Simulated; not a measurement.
Reaction: SiHCl2F (dichloro(fluoro)silane, SMILES F[SiH](Cl)Cl) → SiHClF (SMILES F[SiH]Cl, doublet) + Cl (doublet) (the Cl-Si bond breaks)
Each species at its own B3LYP-D3(BJ)/def2-TZVP minimum.

Total energies in hartree. Open shells are spin-unrestricted; no spin-orbit coupling. Correlated methods leave the cores frozen. No relativity.

| species | HF/cc-pV(T+d)Z | CCSD(T)/cc-pV(T+d)Z | HF/cc-pV(Q+d)Z | CCSD(T)/cc-pV(Q+d)Z | CCSD(T)/cc-pV(D+d)Z | CCSDT(Q)/cc-pV(D+d)Z |
|---|---|---|---|---|---|---|
| 1: SiHCl2F (dichloro(fluoro)silane, SMILES F[SiH](Cl)Cl) | -1308.23214 | -1309.04118 | -1308.25319 | -1309.13609 | -1308.74005 | -1308.74216 |
| 2: SiHClF (SMILES F[SiH]Cl, doublet) | -848.60594 | -849.18790 | -848.62341 | -849.25717 | -848.96744 | -848.96919 |
| 3: Cl (doublet) | -459.48556 | -459.67356 | -459.48916 | -459.69449 | -459.60403 | -459.60445 |

Q: Work out the bond dissociation energy (enthalpy at 298 K, B3LYP-D3(BJ) rigid-rotor harmonic-oscillator terms) in kcal/mol: take Hartree-Fock from cc-pV(Q+d)Z, extrapolate the CCSD(T) correlation energy as X^-3 (X = 3, 4), and add CCSDT(Q) - CCSD(T) in cc-pV(D+d)Z. The further terms named in the bracket sum to -0.00212 hartree. 1 hartree = 627.51 kcal/mol.

A: 
Species 1: correlation (64·(-0.88290) - 27·(-0.80904))/37 = -0.93680; step -0.00211; E1 = -1308.25319 + (-0.93680) + (-0.00211) = -1309.19210
Species 2: correlation (64·(-0.63376) - 27·(-0.58196))/37 = -0.67156; step -0.00175; E2 = -848.62341 + (-0.67156) + (-0.00175) = -849.29672
Species 3: correlation (64·(-0.20533) - 27·(-0.18800))/37 = -0.21798; step -0.00042; E3 = -459.48916 + (-0.21798) + (-0.00042) = -459.70756
-1·E1 +1·E2 +1·E3 -0.00212 = 0.18570 hartree = 116.5 kcal/mol.
